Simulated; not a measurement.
All-electron atom: Th LXXX in [Ne] 3s1. Method: scalar-relativistic Kohn-Sham, PBE, spin-unpolarised, spherical densities, point nucleus; computed with a radial shooting solver on a logarithmic mesh with Libxc functionals.

Normalised radial functions P(r) = r R(r), r in bohr:

| r | 1s | 2s | 2p |
|---|---|---|---|
| 0.001452 | 3.6729 | 1.4111 | 0.0674 |
| 0.001787 | 4.1688 | 1.5898 | 0.0940 |
| 0.002218 | 4.7199 | 1.7816 | 0.1326 |
| 0.002753 | 5.2944 | 1.9709 | 0.1868 |
| 0.003389 | 5.8497 | 2.1382 | 0.2590 |
| 0.004207 | 6.3980 | 2.2774 | 0.3621 |
| 0.005179 | 6.8599 | 2.3539 | 0.4972 |
| 0.006428 | 7.2194 | 2.3407 | 0.6858 |
| 0.007978 | 7.3964 | 2.1934 | 0.9357 |
| 0.009822 | 7.3371 | 1.8848 | 1.2457 |
| 0.01219 | 6.9886 | 1.3539 | 1.6473 |
| 0.01501 | 6.3572 | 0.6204 | 2.1100 |
| 0.01863 | 5.4187 | -0.3595 | 2.6523 |
| 0.02312 | 4.2750 | -1.4956 | 3.2155 |
| 0.02846 | 3.1088 | -2.6119 | 3.7088 |
| 0.03533 | 1.9889 | -3.6031 | 4.0706 |
| 0.04349 | 1.1275 | -4.1911 | 4.1695 |
| 0.05398 | 0.5242 | -4.2540 | 3.9290 |
| 0.067 | 0.1951 | -3.7277 | 3.3295 |
| 0.08249 | 0.0581 | -2.8146 | 2.5078 |
| 0.1024 | 0.0118 | -1.7464 | 1.5936 |
| 0.126 | 0.0017 | -0.8916 | 0.8523 |
| 0.1564 | 0.0001 | -0.3393 | 0.3489 |
| 0.1942 | 0.0000 | -0.0925 | 0.1051 |
| 0.239 | 0.0000 | -0.0180 | 0.0231 |
| 0.2967 | 0.0000 | -0.0020 | 0.0030 |
| 0.3653 | 0.0000 | -0.0001 | 0.0002 |
| 0.4533 | 0.0000 | 0.0000 | 0.0000 |

1s: eigenvalue -117970 eV, 0 radial nodes, <r> = 0.0141 bohr, 90 % of the charge inside 0.0260 bohr. 2s: eigenvalue -27893 eV, 1 radial node at r = 0.0173 bohr, <r> = 0.0584 bohr, 90 % of the charge inside 0.0910 bohr. 2p: eigenvalue -24595 eV, 0 radial nodes, <r> = 0.0539 bohr, 90 % of the charge inside 0.0879 bohr.

The run behind this took 0.06 s of wall time on one thread (processor not recorded).
